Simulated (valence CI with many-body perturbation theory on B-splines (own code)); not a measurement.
## Which ion has this spectrum?

A relativistic CI+MBPT calculation for an atom or ion with 34 electrons gives these levels (eV):

| J | Parity | E | g |
| --- | --- | --- | --- |
| 2 | even | 0.00 | 1.32 |
| 0 | even | 15.23 |  |
| 2 | odd | 282.44 | 1.05 |
| 0 | odd | 287.74 |  |
| 1 | odd | 289.39 | 1.08 |
| 3 | odd | 289.67 | 1.07 |
| 4 | odd | 425.46 | 1.24 |
| 2 | odd | 434.01 | 1.21 |
| 3 | odd | 450.57 | 1.22 |
| 1 | odd | 457.55 | 1.07 |
| 2 | even | 570.56 | 0.77 |
| 0 | even | 586.93 |  |
| 3 | even | 718.92 | 1.07 |
| 4 | even | 721.86 | 1.03 |

The energies are calculated, and their last digits are not significant.

**Question.** Which is it?
A. Sg72+
B. Ds76+
C. Hs74+
D. Rg77+

**Answer.** C. Hs74+, ground level (4s^2 4p1/2^2 4p3/2^2) J=2.

The run behind this took 12 min on one thread of Intel Xeon at 2.3 GHz. The host was shared with other jobs, which can slow a run.
